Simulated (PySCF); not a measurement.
Highest harmonic wavenumber (cm⁻¹) of eight silicon and germanium compounds: PBE-D3(BJ) beside PBE0-D3(BJ), computed with PySCF for isolated molecules in the bases named; differences from unrounded values. The eight are the first of their class met in an unordered collection, after screening for sound electronic states; none was chosen by its value. Each level has its own optimised geometry.

```
molecule                                            basis  PBE0-D3(BJ)
-----------------------------------------------  --------  -----------
C3H8O2Si, SMILES C=C[Si@@H](O)OC                 def2-SVP         3923
C4H7FSi, SMILES [SiH3][C@@]1(F)C=CC1             def2-SVP         3243
C3H10O2Si, SMILES O[Si@@H](OCC)C                 def2-SVP         3936
CH₆F₂Si₃, SMILES F[Si@@H]1C[Si@H](F)[SiH2]1      def2-SVP         3149
CH₆FNOSi₂, SMILES F[Si@H]1N[SiH2]CO1             def2-SVP         3672
GeH7NSi, SMILES N[SiH2][GeH3]                    def2-SVP         3698
Si(F)(NH2)3 (FH₆N₃Si), SMILES N[Si](N)(F)N       def2-SVP         3739
1-hydroxysiletane (C3H8OSi), SMILES O[SiH]1CCC1  def2-SVP         3953
```

Estimate the PBE-D3(BJ) values and say how PBE-D3(BJ) differs from PBE0-D3(BJ) over the set. (Estimate from the structure and the level; the computed values follow.)


| molecule | PBE-D3(BJ) | difference |
|---|---|---|
| C3H8O2Si, SMILES C=C[Si@@H](O)OC | 3751 | -171 |
| C4H7FSi, SMILES [SiH3][C@@]1(F)C=CC1 | 3147 | -95 |
| C3H10O2Si, SMILES O[Si@@H](OCC)C | 3766 | -170 |
| CH₆F₂Si₃, SMILES F[Si@@H]1C[Si@H](F)[SiH2]1 | 3060 | -89 |
| CH₆FNOSi₂, SMILES F[Si@H]1N[SiH2]CO1 | 3557 | -115 |
| GeH7NSi, SMILES N[SiH2][GeH3] | 3561 | -137 |
| Si(F)(NH2)3 (FH₆N₃Si), SMILES N[Si](N)(F)N | 3617 | -122 |
| 1-hydroxysiletane (C3H8OSi), SMILES O[SiH]1CCC1 | 3781 | -172 |
PBE-D3(BJ) lies below PBE0-D3(BJ) in 8 and above it in 0 of the eight; the mean signed difference is -134 and the largest -172 cm⁻¹.
